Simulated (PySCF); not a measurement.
This PySCF input asks for the NMR shieldings of SMILES C1CC[N]([Ga-]([NH3+])([Cl])[Cl])C1, C$_{4}$H$_{11}$Cl$_{2}$GaN$_{2}$; the geometry comes from GFN2-xTB.

```python
import basis_set_exchange as bse
import numpy as np
from pyscf import gto, dft
from pyscf.prop import nmr

atoms = """
N     3.100686   -0.039119   -0.273910
Ga    1.316585    0.245282    1.086104
Cl    1.737953    2.238282    1.639158
Cl    1.773860   -1.293306    2.454362
N     0.128951   -0.105096   -0.357388
C    -0.763393   -1.251396   -0.276428
C    -2.069983   -0.712232    0.324668
C    -2.084804    0.768535   -0.100095
C    -0.743465    0.959721   -0.831167
H     3.989288    0.271240    0.112283
H     2.905676    0.489785   -1.120922
H     3.175639   -1.023108   -0.521065
H    -0.317941   -2.053992    0.316260
H    -0.943738   -1.625528   -1.293937
H    -2.939888   -1.259059   -0.035126
H    -2.029719   -0.796188    1.413638
H    -2.130624    1.420046    0.774729
H    -2.927114    1.001989   -0.749449
H    -0.886685    0.834309   -1.913746
H    -0.296432    1.940512   -0.651008
"""
names = dict.fromkeys(["N", "Ga", "Cl", "C", "H"], "pcSseg-1")
basis = {el: gto.basis.parse(bse.get_basis(n, elements=[el], fmt="nwchem")) for el, n in names.items()}
mol = gto.M(atom=atoms, basis=basis, charge=0, verbose=0)
mf = dft.RKS(mol, xc="PBE0")
mf.grids.level = 2
mf.grids.alignment = dft.numint.BLKSIZE   # the property module wants whole blocks of grid points
mf.conv_tol = 1e-9
mf.kernel()

calc = nmr.RKS(mf)   # GIAO
C = mf.mo_coeff
Co = C[:, mf.mo_occ > 0]
resp = mf.gen_response(singlet=True, hermi=2)
def vind(x):   # induced exchange potential for any number of trial vectors
    d = np.einsum("pi,xij,qj->xpq", C, 2 * x.reshape(-1, C.shape[1], Co.shape[1]), Co, optimize=True)
    return np.einsum("xpq,pi,qj->xij", resp(d - d.transpose(0, 2, 1)), C, Co, optimize=True).ravel()
mo1, _ = nmr.rhf.solve_mo1(calc, with_cphf=vind)
sigma = calc.kernel(mo1)
for i, s in enumerate(sigma):   # ppm
    print("%2d %-2s %9.2f" % (i, mol.atom_pure_symbol(i), np.trace(s) / 3))
```

Question: What does it print?

Answer: 
```
 0 N     219.07
 1 Ga   1452.67
 2 Cl    992.62
 3 Cl    994.06
 4 N     171.40
 5 C     131.31
 6 C     156.70
 7 C     158.27
 8 C     131.78
 9 H      29.79
10 H      29.75
11 H      29.78
12 H      27.98
13 H      29.04
14 H      30.02
15 H      30.37
16 H      30.23
17 H      30.09
18 H      28.94
19 H      27.93
```

These numbers come from an equivalent density-fitted implementation of the same equations, which agrees with the script to about 0.01 ppm for H and up to a few tenths of a ppm for heavy atoms, so last digits may differ.

Relativistic effects, spin–orbit coupling among them, are left out; they matter for Ga and for the light atoms bonded to it.

Size and cost of the density-fitted run: 246 basis functions, 2.1 min wall time on 1 thread of an Arm Neoverse N1, shared host; peak memory 1.1 GiB.
